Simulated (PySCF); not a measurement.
Magnetisability: `C[C@@H]1CCC[N]([GeH3])[N]1[GeH3]`, C5H16Ge2N2

Molfile (atoms numbered from 1):
```
C5H16Ge2N2
     RDKit          3D

 25 25  0  0  0  0  0  0  0  0999 V2000
   -2.0305    0.9955   -1.0493 C   0  0  0  0  0  0  0  0  0  0  0  0
   -0.8344    0.1136   -0.7363 C   0  0  2  0  0  0  0  0  0  0  0  0
   -1.2433   -1.1598    0.0115 C   0  0  0  0  0  0  0  0  0  0  0  0
   -0.0022   -1.9948    0.3118 C   0  0  0  0  0  0  0  0  0  0  0  0
    1.0259   -1.1171    1.0222 C   0  0  0  0  0  0  0  0  0  0  0  0
    1.3234    0.0837    0.2724 N   0  0  0  0  0  0  0  0  0  0  0  0
    2.5461    0.0474   -1.0860 Ge  0  0  0  0  0  4  0  0  0  0  0  0
    0.1621    0.8603    0.0151 N   0  0  0  0  0  0  0  0  0  0  0  0
   -0.2862    1.9657    1.4074 Ge  0  0  0  0  0  4  0  0  0  0  0  0
   -2.5679    1.2411   -0.1327 H   0  0  0  0  0  0  0  0  0  0  0  0
   -1.6954    1.9188   -1.5169 H   0  0  0  0  0  0  0  0  0  0  0  0
   -2.7110    0.4823   -1.7244 H   0  0  0  0  0  0  0  0  0  0  0  0
   -0.3525   -0.1831   -1.6849 H   0  0  0  0  0  0  0  0  0  0  0  0
   -1.7249   -0.8697    0.9508 H   0  0  0  0  0  0  0  0  0  0  0  0
   -1.9602   -1.7317   -0.5811 H   0  0  0  0  0  0  0  0  0  0  0  0
    0.4315   -2.3551   -0.6267 H   0  0  0  0  0  0  0  0  0  0  0  0
   -0.2542   -2.8593    0.9289 H   0  0  0  0  0  0  0  0  0  0  0  0
    0.6332   -0.8126    2.0048 H   0  0  0  0  0  0  0  0  0  0  0  0
    1.9638   -1.6593    1.1744 H   0  0  0  0  0  0  0  0  0  0  0  0
    2.2018   -0.7533   -2.3236 H   0  0  0  0  0  0  0  0  0  0  0  0
    3.7812   -0.5479   -0.4897 H   0  0  0  0  0  0  0  0  0  0  0  0
    2.7218    1.4743   -1.4749 H   0  0  0  0  0  0  0  0  0  0  0  0
    1.0218    2.3013    2.0346 H   0  0  0  0  0  0  0  0  0  0  0  0
   -1.2142    1.4028    2.4636 H   0  0  0  0  0  0  0  0  0  0  0  0
   -0.9466    3.1809    0.8380 H   0  0  0  0  0  0  0  0  0  0  0  0
  1  2  1  0
  2  3  1  0
  3  4  1  0
  4  5  1  0
  5  6  1  0
  6  7  1  0
  6  8  1  0
  8  9  1  0
  8  2  1  0
  1 10  1  0
  1 11  1  0
  1 12  1  0
  2 13  1  6
  3 14  1  0
  3 15  1  0
  4 16  1  0
  4 17  1  0
  5 18  1  0
  5 19  1  0
  7 20  1  0
  7 21  1  0
  7 22  1  0
  9 23  1  0
  9 24  1  0
  9 25  1  0
M  END
```

Computed with GIAO B97-2/pcSseg-1 magnetisability, rotational g tensor and spin-rotation constants, non-relativistic, gas phase in PySCF. Geometry: GFN2-xTB.

The calculation is non-relativistic, which matters for the atoms heavier than Zn.

(1) What are the magnetisability and the molar susceptibility?

(2) Split it along the inertial axes a, b, c into diamagnetic and paramagnetic parts about the centre of mass, with the quadrupole moment.

(3) And the rotational g tensor?

Answers

(1) Isotropic -1991 × 10⁻³⁰ J/T², or -119.9 × 10⁻⁶ cm³/mol; principal values -2057, -1975, -1940 × 10⁻³⁰ J/T², anisotropy 105 × 10⁻³⁰ J/T² (root of half the summed squared differences of the principal values). The susceptibility is in cgs units.

(2) 
```tsv
axis	χ (10⁻⁶ cm³/mol)	diamagnetic (10⁻⁶ cm³/mol)	paramagnetic (10⁻⁶ cm³/mol)	summed x² of all electrons (Å²)	quadrupole Θ (D Å)
a	-123.3	-1309.9	1186.5	388.5	-0.85
b	-118.3	-2127.7	2009.4	195.7	+0.42
c	-118.0	-2478.2	2360.2	113.1	+0.44
```
Anisotropies 2χaa − χbb − χcc = -10.3 and 2χbb − χaa − χcc = +4.7 × 10⁻⁶ cm³/mol. Θ is traceless in Buckingham's convention.

(3) 
| axis | rotational constant (GHz) | g | nuclear part | electronic part |
| --- | --- | --- | --- | --- |
| a | 1.0700 | -0.0109 | 0.5856 | -0.5965 |
| b | 0.5460 | -0.0070 | 0.5084 | -0.5155 |
| c | 0.4649 | -0.0060 | 0.5094 | -0.5154 |

Asymmetric top; isotopes 12C, 74Ge, 1H, 14N; no vibrational averaging.

Time and hardware: the PySCF run behind this (25 atoms in its input) needed 6 min (wall time) on one thread of Intel Xeon at 2.5 GHz, with a peak memory of 1.5 GiB. The host was shared, so the time is rough.
